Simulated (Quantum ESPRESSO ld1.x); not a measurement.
Values are calculated unless marked as measured or tabulated.
Q: All-electron atom: Lr2+ in [Rn] 5f14 7s1. Level of theory: scalar-relativistic Kohn-Sham, LDA (Slater exchange, Perdew-Wang correlation), spin-polarised, spherical densities, point nucleus; open shells are filled with parallel spins first (ld1.x of Quantum ESPRESSO 7.5). Some entries of the table are withheld. Estimate them.

| orbital | occ. | eigenvalue (eV) | <r^2> (bohr^2) |
|---|---|---|---|
| 1s up | 1 | -154255 | 0.0001857 |
| 1s down | 1 | -154255 | 0.0001857 |
| 2s up | 1 | -30195.6 | 0.002734 |
| 2s down | 1 | -30195.5 | 0.002734 |
| 2p up | 3 | -23838.6 | 0.002642 |
| 2p down | 3 | -23838.6 | 0.002642 |
| 3s up | 1 | -7898.11 | 0.01762 |
| 3s down | 1 | -7898.11 | 0.01762 |
| 3p up | 3 | -6180.24 | 0.02001 |
| 3p down | 3 | -6180.23 | 0.02001 |
| 3d up | 5 | -4963.50 | 0.01686 |
| 3d down | 5 | -4963.49 | 0.01686 |
| 4s up | 1 | -2150.16 | 0.07954 |
| 4s down | 1 | -2150.15 | 0.07954 |
| 4p up | 3 | -1592.95 | 0.09672 |
| 4p down | 3 | -1592.94 | 0.09672 |
| 4d up | 5 | -1129.54 | 0.1044 |
| 4d down | 5 | -1129.54 | 0.1044 |
| 4f up | 7 | -669.672 | 0.09729 |
| 4f down | 7 | -669.664 | 0.09729 |
| 5s up | 1 | -516.570 | 0.3187 |
| 5s down | 1 | -516.561 | 0.3187 |
| 5p up | 3 | -335.824 | 0.4181 |
| 5p down | 3 | -335.813 | 0.4180 |
| 5d up | 5 | -174.589 | 0.5598 |
| 5d down | 5 | -174.572 | 0.5597 |
| 6s up | 1 | (1) | 1.528 |
| 6s down | 1 | (2) | 1.525 |
| 6p up | 3 | (3) | (4) |
| 6p down | 3 | (5) | (6) |
| 5f up | 7 | -28.4859 | 1.189 |
| 5f down | 7 | -28.4266 | 1.179 |
| 7s up | 1 | -19.0125 | 9.695 |
| 7s down | 0 | -18.1299 | 9.764 |

A: 
(1) 6s up eigenvalue (eV): -88.0393
(2) 6s down eigenvalue (eV): -87.9788
(3) 6p up eigenvalue (eV): -46.6089
(4) 6p up <r^2> (bohr^2): 2.530
(5) 6p down eigenvalue (eV): -46.4292
(6) 6p down <r^2> (bohr^2): 2.506

The calculation behind this took 1.6 s on one thread (processor not recorded).
